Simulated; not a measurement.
The numbers below are computed, except where a source is named.
Isoelectronic series with 36 electrons, each ion in its NIST ground configuration. Level of theory: Dirac Kohn-Sham, LDA (Slater exchange, Perdew-Wang correlation), spin-unpolarised, spherical densities, finite nucleus; Fermi nuclear charge, rms radius of each element as measured or else 0.836 A^(1/3) + 0.57 fm (a radial shooting solver on a logarithmic mesh with Libxc functionals). Total energies (hartree) and orbital eigenvalues (eV):

ion,configuration,E (hartree),4p3/2,4p1/2,4s1/2,3d5/2
U56+,[Kr],-25599.2060,-3570.641,-3878.822,-4025.245,-6512.852
Am59+,[Kr],-27666.3370,-3924.184,-4292.066,-4447.684,-7125.033
Cf62+,[Kr],-29848.8406,-4295.068,-4732.538,-4897.652,-7764.258
Md65+,[Kr],-32152.8973,-4683.473,-5201.962,-5376.586,-8430.537
Rf68+,[Kr],-34587.8677,-5089.574,-5702.390,-5886.457,-9123.837
Bh71+,[Kr],-37164.9689,-5513.546,-6236.267,-6429.594,-9844.113
Ds74+,[Kr],-39894.6367,-5955.590,-6806.440,-7008.219,-10591.35

Timing: 7 timed runs behind this needed 0.1 to 0.12 s of wall time each (median 0.11 s), on one thread (processor not recorded).
